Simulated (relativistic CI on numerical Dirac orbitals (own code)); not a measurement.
# Cf⁷⁰⁺: sensitivity of the levels to the model

Base calculation: Dirac-Coulomb-Breit CI, separate exchange-only KLI orbitals for each configuration, model QED, unscaled Slater integrals.

Configurations in the expansion (outside the closed core [Ne]): 3s²3p⁶3d¹⁰, 3s²3p⁶3d⁹4s, 3s²3p⁶3d⁹4p, 3s²3p⁶3d⁹4d, 3s²3p⁵3d¹⁰4s, 3s²3p⁶3d⁹4f, 3s²3p⁶3d⁸4s², 3s²3p⁵3d¹⁰4p, 3s²3p⁶3d⁸4s4p, 3s²3p⁵3d¹⁰4d, 3s²3p⁶3d⁹5s, 3s²3p⁶3d⁸4s4d, 3s²3p⁶3d⁸4p², 3s²3p⁵3d¹⁰4f, 3s3p⁶3d¹⁰4s, 3s²3p⁵3d⁹4s². Levels of other configurations are missing.

The lowest level and the first level of each name with at least 55 % of one term (blank where a level has no safe partner in the second run):

| Level | Base (eV) | Shift (eV) |
| --- | --- | --- |
| 3s²3p⁶3d¹⁰ ¹S0 | 0.00 | 0.00 |
| 3s²3p⁶3d⁹4s ³D3 | 3085.80 | -1.72 |
| 3s²3p⁶3d⁹4s ¹D2 | 3088.83 | -1.72 |
| 3s²3p⁶3d⁹4s ³D1 | 3340.63 | -1.63 |
| 3s²3p⁶3d⁹4s ³D2 | 3342.31 | -1.62 |
| 3s²3p⁶3d⁹4p ³F°2 | 3502.84 | -1.70 |
| 3s²3p⁶3d⁹4p ³F°4 | 3710.90 | -1.75 |
| 3s²3p⁶3d⁹4p ¹P°1 | 3715.00 | -1.74 |
| 3s²3p⁶3d⁹4p ³D°3 | 3718.74 | -1.74 |
| 3s²3p⁵3d¹⁰4s ³P°2 | 3909.27 | -2.22 |
| 3s²3p⁵3d¹⁰4s ¹P°1 | 3914.59 | -2.21 |
| 3s²3p⁶3d⁹4p ³P°0 | 3961.52 | -1.61 |
| 3s²3p⁶3d⁹4d ¹P1 | 4027.50 | -1.90 |
| 3s²3p⁶3d⁹4d ³G5 | 4029.99 | -1.89 |

At this charge energies of transitions that change n are usually good to better than 1 %, and those within a shell (Δn = 0) to a few per cent.

Q: One thing was changed in a second run, which moved the levels as shown. Which?
A. Breit term removed
B. one mean potential for all configurations
C. QED terms removed
D. configuration mixing switched off

A: B. One mean potential for all configurations. One potential for all configurations removes the relaxation of the orbitals, which moves whole configurations and changes the integrals a little.

LS names give the leading component of a level, which can be under half, so a name can repeat, a term be missing and a line seem to break the LS rules.

Timing: of two timed runs behind this, the shorter took 1.2 s of wall time and the longer 1.5 s, on one thread (processor not recorded).
